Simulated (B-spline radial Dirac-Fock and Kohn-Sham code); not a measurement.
The computed values come from a radial atomic solver: multi-electron Dirac-Fock with separately optimised hole states, Breit and Lamb-shift corrections added in first order. Free neutral atoms.

Question: Order these X-ray lines by photon energy, lowest first.
A. At Kβ3
B. Bi Kβ3
C. Er Kβ2'
D. Yb Kα1
E. Tb Kβ2''
F. Pb Kα2

Answer: E (51668.2 eV), D (52385.1 eV), C (57154.9 eV), F (72800.2 eV), B (86819.9 eV), A (91718.0 eV).
